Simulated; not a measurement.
Consider the formal exchange of groups at a C–O bond: `C[SiH](Cl)C#CO` + `F[SiH](F)Cl` → `C[SiH](Cl)C#C[Si](F)(F)Cl` + H₂O.

Program: an electronic-structure code. Geometries: PBE0-D4/def2-TZVP. ΔE: electronic, gas phase. CBS: MP2 limit from def2 TZ/QZ plus the TZ coupled-cluster correction, frozen cores. This one scheme is used for every species. Functionals use def2-TZVPP. B3LYP here is the variant with VWN-RPA as its local correlation; programs differ in this. Each species was taken in one conformer, which may not be the lowest.

```
             level  ΔE (kJ/mol)  difference from CCSD(T)/CBS
            PBE-D4       -103.1                         25.9
         r2SCAN-D4       -110.0                         19.0
           PBE0-D4       -106.9                         22.1
          B3LYP-D4       -112.3                         16.7
           ωB97X-V       -107.3                         21.7
           ωB97M-V       -113.3                         15.7
            B2PLYP       -114.2                         14.8
               PBE        -97.4                         31.6
            r2SCAN       -108.0                         21.0
              PBE0       -101.5                         27.5
             B3LYP       -103.2                         25.8
     HF/def2-TZVPP       -107.2                         21.8
    MP2/def2-TZVPP       -130.2                         -1.2
SCS-MP2/def2-TZVPP       -126.0                          3.0
   CCSD/def2-TZVPP       -122.4                          6.6
CCSD(T)/def2-TZVPP       -124.0                          5.0
     HF/def2-QZVPP       -107.9                         21.1
    MP2/def2-QZVPP       -133.3                         -4.3
SCS-MP2/def2-QZVPP       -129.2                         -0.2
      HF/CBS(def2)       -108.0                         21.0
     MP2/CBS(def2)       -135.2                         -6.2
    CCSD/CBS(def2)       -127.4                          1.6
       CCSD(T)/CBS       -129.0                            0
```

Largest T1 diagnostic among the species: 0.011.

In def2-TZVPP, CCSD(T) changes the Hartree–Fock value by −16.7 kJ/mol (the triples alone add −1.6 kJ/mol) and MP2 changes it by −22.9 kJ/mol. The D4 term adds −9.0 kJ/mol with B3LYP and −5.4 kJ/mol with PBE0; it sums over pairs of atoms, weighted by their polarisabilities, and B3LYP, whose exchange is more repulsive, gets the larger term. From PBE to PBE0 (25 % exact exchange), in def2-TZVPP and without D4, ΔE moves by −4.1 kJ/mol.

CCSD(T)/CBS has its own doubt, a few kJ/mol and more with outer-core shells, so smaller differences from it don't rank the levels.

Wall-clock times of runs on species here (3 to 13 atoms): CCSD(T)/def2-QZVPP single point, 1.4 s on 2 threads; B3LYP-D4/def2-TZVPP single point (4 runs), 0.25 to 6 s each on 2 to 4 threads, plus one NVIDIA H100 GPU for one of the runs; wB97M-V/def2-TZVPP single point (4 runs), 0.55 to 14 s each on 2 to 4 threads, plus one NVIDIA H100 GPU for one of the runs; PBE0-D4/def2-TZVP vibrational analysis (3 runs), 0.8 s to 2.6 min each on 2 to 3 threads, plus one NVIDIA H100 GPU for one of the runs. The processor was Arm Neoverse V1 (where recorded). Some hosts and some GPUs were shared with other jobs. The program was a development build.
